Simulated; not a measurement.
Values are calculated unless marked as measured or tabulated.
The antimony ion Sb3+, 48 electrons, occupied as [Kr] 4d10 5s1.5 5d0.5 (fractional occupations, a model configuration). Code: a radial shooting solver on a logarithmic mesh with Libxc functionals. Model: Dirac Kohn-Sham, PBEsol, spin-unpolarised, spherical densities, finite nucleus; open shells are shared between the two j in proportion to 2j + 1; Fermi nuclear charge, rms radius 4.6802 fm.

Unscreened Slater integrals over Kohn-Sham orbitals (eV). Large and small components are both included. Empty in this configuration: 5p1/2.

integral           value
F0(5d5/2,5d5/2)   7.4787
F2(5d5/2,5d5/2)   4.0328
F4(5d5/2,5d5/2)   2.7214
F0(5d5/2,5d3/2)   7.5063
F2(5d5/2,5d3/2)   4.0473
G2(5d5/2,5d3/2)   4.0466
G4(5d5/2,5d3/2)   2.7302
F0(5d5/2,5s1/2)   8.8387
G2(5d5/2,5s1/2)   2.6920
F0(5d5/2,4d5/2)   9.6275
F2(5d5/2,4d5/2)   1.9487
F4(5d5/2,4d5/2)  0.83732
G0(5d5/2,4d5/2)  0.50377
G2(5d5/2,4d5/2)  0.59065
G4(5d5/2,4d5/2)  0.47476
F0(5d5/2,5p1/2)   8.5709
G3(5d5/2,5p1/2)   2.7880
F0(5d3/2,5d3/2)   7.5344
F2(5d3/2,5d3/2)   4.0627
F0(5d3/2,5s1/2)   8.8926
G2(5d3/2,5s1/2)   2.7770
F0(5d3/2,4d5/2)   9.6899
F2(5d3/2,4d5/2)   1.9737
G2(5d3/2,4d5/2)  0.58871
G4(5d3/2,4d5/2)  0.47485
F0(5d3/2,5p1/2)   8.6188
G1(5d3/2,5p1/2)   4.5277
F0(5s1/2,5s1/2)   12.227
F0(5s1/2,4d5/2)   14.816
G2(5s1/2,4d5/2)   2.0797
F0(5s1/2,5p1/2)   11.385
G1(5s1/2,5p1/2)   7.7238
F0(4d5/2,4d5/2)   24.046
F2(4d5/2,4d5/2)   12.120
F4(4d5/2,4d5/2)   8.0051
F0(4d5/2,5p1/2)   13.259
G3(4d5/2,5p1/2)   1.2859
F0(5p1/2,5p1/2)   10.728

Timing: the calculation behind this took 0.23 s (wall time) on one thread of Intel Xeon Platinum 8259CL. The host was shared with other jobs, which can slow a run.
